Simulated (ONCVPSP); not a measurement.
## thorium (Th), ONCV: configuration errors across variants

ONCVPSP 4.0.1 input, shortened (lines: element, Z, core and valence counts, functional; n l f; lmax; l rc ep ncon nbas qcut; lloc lpopt rc5 dvloc0; l nproj debl; icmod fcfact rcfact), LDA (Perdew-Wang 92), scalar-relativistic:

```
  Th 90.00   13    4  -001012      upf
    1    0    2.00
    2    0    2.00
    2    1    6.00
    3    0    2.00
    3    1    6.00
    3    2   10.00
    4    0    2.00
    4    1    6.00
    4    2   10.00
    4    3   14.00
    5    0    2.00
    5    1    6.00
    5    2   10.00
    6    0    2.00
    6    1    6.00
    6    2    2.00
    7    0    2.00
    3
    0    2.65    0.00    5   10    4.60
    1    1.85    0.00    3    7    4.70
    2    3.80    0.00    4    8    3.40
    3    3.35    0.03    4    9    3.10
    4    5    1.55    1.00
    0    3    2.10
    1    2    3.20
    2    1    2.30
    3    2    3.90
    3    6.00    1.75
```

In the f channel the program set the typed energies aside and used -0.147, 3.753 Ha.

All-electron excitation energies from the reference (eV): (1) 6s2 6p6 6d2 7s1 7.088; (2) 6s2 6p6 6d2 7s0 19.562; (3) 6s2 6p6 6d1 7s0 38.586; (4) 6s2 6p6 6d2 7s0 7p1 11.194.

A true bound ghost makes a file unfit for plane-wave use even where its test errors are small: the radial tests pick states by their node count and pass the ghost by.

Errors AE − PS in meV (a dash: test not solved or not reliable):

| change | (1) | (2) | (3) | (4) | bound ghosts | GHOST(+) flags above zero |
| --- | --- | --- | --- | --- | --- | --- |
| base | -5.9 | -30 | -72 | -18 | none | s, p, f |
| local potential polynomial inside 1.55 bohr (lpopt 5, dvloc0 -2 Ha) | -5.7 | -28 | -67 | -16 | none | s, p, d |
| local potential polynomial inside 1.55 bohr (lpopt 5, dvloc0 0.5 Ha) | -5.9 | -30 | -72 | -18 | none | s, p, f |
| local potential polynomial inside 1.55 bohr (lpopt 5, dvloc0 2 Ha) | -6.0 | -30 | -73 | -18 | none | s, p, f |
| local potential polynomial inside 1.55 bohr (lpopt 5, dvloc0 4 Ha) | -6.0 | -31 | -74 | -18 | none | s, p, f |
| local potential polynomial inside 1.55 bohr (lpopt 5, dvloc0 7.5 Ha) | -6.1 | -31 | -75 | -19 | none | s |

Q: Give the same row for: local potential polynomial inside 1.55 bohr (lpopt 5, dvloc0 9 Ha).

A: -6.1, -31, -76, -19; bound ghosts: s; GHOST(+) flags above zero: none.

Cost: 7 timed runs behind this took 5.5 to 5.8 s of wall time each (median 5.6 s), on one thread (processor not recorded).
